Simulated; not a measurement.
Values are calculated unless marked as measured or tabulated.
Neutral uranium, 92 electrons, occupied as [Rn] 5f3 6d1 7s2. Level of theory: scalar-relativistic Kohn-Sham, PBE, spin-polarised, spherical densities, finite nucleus; open shells are filled with parallel spins first (spin-orbit coupling, left out, can overturn this in heavy ions); Fermi nuclear charge, rms radius 5.8571 fm (a radial shooting solver on a logarithmic mesh with Libxc functionals).

X-ray form factor f0, the Fourier transform of the density (f0(0) = 92):

sin(theta)/lambda (1/angstrom),f0 (electrons)
0.05,90.226
0.1,86.174
0.15,81.571
0.2,77.028
0.25,72.669
0.3,68.581
0.4,61.395
0.5,55.393
0.6,50.240
0.8,41.810
1,35.382
1.25,29.193
1.5,24.279
2,17.605

Timing: the run behind this took 2.7 s of wall time on one thread (processor not recorded).
